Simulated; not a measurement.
Reactions of `C[Si](C)(C)NN`.

Gas-phase electronic energies from the program, PBE0-D4/def2-TZVP geometries. CCSD(T)/CBS adds triple-zeta CCSD(T) − MP2 to the extrapolated MP2 energy (def2 sets, frozen cores). This one scheme is used for every species, atoms too. DFT in def2-TZVPP. Open shells (•) are unrestricted, without spin–orbit coupling. Spin–orbit coupling would lower the free atoms: a little for C, Si. Bonds to Li are less sure, by a few kJ/mol each and by 10 to 20 or more in all where they break to atoms, as the def2 sets lack core-valence functions. One conformer a species, not always the lowest.

```tsv
reaction	CCSD(T)/CBS(def2) (kJ/mol)
`C[Si](C)(C)NN` + NH₃ → `C[Si](C)(C)N` + `NN`	-1
`C[Si](C)(C)NN` + H₂O → trimethylsilanol + `NN`	-49
`C[Si](C)(C)NN` → 3 C• + 12 H• + 2 N• + Si•	?
`C[Si](C)(C)NN` → `C[Si]C` + `CNN`	349
`C[Si](C)(C)NN` + `[Li][OH]` → `[Li][O][Si](C)(C)C` + `NN`	-87
`C[Si](C)(C)NN` + `OBF` → `C[Si](C)(C)OBF` + `NN`	-59
`C[Si](C)(C)NN` + H₂ → trimethylsilane + `NN`	32
`C[Si](C)(C)NN` + HCl → chlorotrimethylsilane + `NN`	?
```

(1) Fill in the missing values. (Best estimate.)

Largest T1 diagnostic: 0.013, for `OBF`.

Answers

(1) The calculation gave: `C[Si](C)(C)NN` → 3 C• + 12 H• + 2 N• + Si•: +6589.8 kJ/mol; `C[Si](C)(C)NN` + HCl → chlorotrimethylsilane + `NN`: -65.5 kJ/mol.

Wall times of runs on species here: PBE0-D4/def2-TZVP vibrational analysis (14 runs), 0.15 s to 4.7 min each. They ran on 2 to 8 threads of various AMD EPYC and Arm Neoverse processors (where recorded), plus one NVIDIA H100 GPU for 2 of the runs. Some shared hosts and GPUs; development build.
